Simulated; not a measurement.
Values are calculated unless marked as measured or tabulated.
Ac V, configuration [Hg] 6p(up 2.5, down 2.5) (fractional occupations, a model configuration). Code: a radial shooting solver on a logarithmic mesh with Libxc functionals. Model: scalar-relativistic Kohn-Sham, PBEsol, spin-polarised, spherical densities, finite nucleus; Fermi nuclear charge, rms radius 5.6697 fm.

Normalised radial functions P(r) = r R(r), r in bohr:

```
   r/bohr * 5p, o 6s, + 6p (the largest magnitude, 1.34, reaches the edge; | marks zero, & curves that meet)
 0.001365                             &o
 0.001576                             & o
 0.001835                             & o
 0.002119                             & o
 0.002448                             & o
 0.002849                             & o
 0.003291                             +*o
 0.003831                             +*o
 0.004424                             +*o
  0.00511                             |&o
 0.005948                             |&o
  0.00687                             |+&
 0.007934                             |+&
 0.009236                             |+o*
  0.01067                             |+o*
  0.01232                             |o+ *
  0.01434                             |o+  *
  0.01656                             o +  *
  0.01913                            o|  +  *
  0.02227                           o |  +   *
  0.02572                          o  |  +   *
   0.0297                          o  |  +    *
  0.03457                         o   |  +   *
  0.03993                         o   |  +   *
  0.04611                          o  | +  *
  0.05368                           o |+ *
    0.062                            o&
  0.07218                          * +|o
  0.08336                      *   +  |  o
  0.09627                    *    +   |    o
   0.1121                  *      +   |    o
   0.1294                   *     +   |    o
   0.1495                      *   +  |  o
    0.174                            *&
    0.201                         o   | +  *
   0.2321                       o     |    +     *
   0.2702                      o      |     +        *
    0.312                       o     |     +        *
   0.3604                           o |  +      *
   0.4195                            +|*  o
   0.4845                    *   +    |       o
   0.5595           *         +       |          o
   0.6514    *              +         |         o
   0.7523  *                  +       |    o
   0.8688    *                    + o |
    1.011         *         o         |  +
    1.168             o *             |        +
     1.36          o          *       |             +
     1.57          o             *    |                +
    1.814             o             * |                 +
    2.111                 o          *|              +
    2.438                     o       *           +
    2.816                        o    *       +
    3.278                           o *    +
    3.786                            o* +
    4.373                             &+
     5.09                             &
    5.879                             &
```

5p: eigenvalue -210.23 eV, 3 radial nodes at r = 0.0623, 0.179, 0.427 bohr, <r> = 0.804 bohr, 90 % of the charge inside 1.15 bohr. 6s: eigenvalue -74.262 eV, 5 radial nodes at r = 0.0163, 0.0667, 0.171, 0.379, 0.834 bohr, <r> = 1.57 bohr, 90 % of the charge inside 2.21 bohr. 6p: eigenvalue -52.570 eV, 4 radial nodes at r = 0.0622, 0.177, 0.411, 0.947 bohr, <r> = 1.87 bohr, 90 % of the charge inside 2.65 bohr.

Time and hardware: the calculation behind this took 0.37 s (wall time) on one thread (processor not recorded).
